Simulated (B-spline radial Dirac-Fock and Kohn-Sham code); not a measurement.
**Radiative decay of the 3d5/2 hole in Md²⁺**

System: Md²⁺, configuration [Rn] 5f13, inside a Watson sphere of charge -2 and radius 3 Å (a model of the Madelung potential; inside it an electron's potential energy is raised by 9.6 eV).

Input file task.json (cfg lists n, l and occupation; rrms is the nuclear radius in fm):

```json
{"items": [{
  "Z": 101,
  "q": 2,
  "cfg": [[1, 0, 2], [2, 0, 2], [2, 1, 6], [3, 0, 2], [3, 1, 6], [3, 2, 10], [4, 0, 2], [4, 1, 6], [4, 2, 10], [4, 3, 14], [5, 0, 2], [5, 1, 6], [5, 2, 10], [5, 3, 13], [6, 0, 2], [6, 1, 6]],
  "A": 258,
  "rrms": 5.8921,
  "watson": [-2, 3.0],
  "do": ["binding", "quiet", "decay"],
  "holes": ["K", "L1", "L2", "L3", "M1", "M2", "M3", "M4", "M5", "N1", "N2", "N3", "N4", "N5", "N6", "N7"]
}]}
```

Run with: `python xray_run.py task.json out`

These are calculated numbers from a radial finite-basis atomic code; the model is independent-particle radiative and Coulomb Auger rates from relativistic LDA hole-state orbitals, with Dirac-Fock energies.

```tsv
line	multipole	energy (eV)	rate (s⁻¹)	share (%)
Mζ1	E1	3190.2	1.17e+13	2.47
Mα2	E1	–	2.02e+13	4.26
Mα1	E1	–	3.96e+14	83.6
M5-O3	E1	4331.2	2.90e+12	0.612
M5-P3	E1	4597.0	4.24e+11	0.0894
M5-O6	E1	4613.0	2.09e+12	0.440
M5-O7	E1	4615.4	4.03e+13	8.49
```

The listed lines hold 100.0 % of the radiative rate. A dash stands for an energy that rests on an unreliable hole state. The radiative width is 0.312 eV in the length form and 0.313 eV in the velocity form; the two differ because the transition energies are not eigenvalue differences of the potential that gave the orbitals.
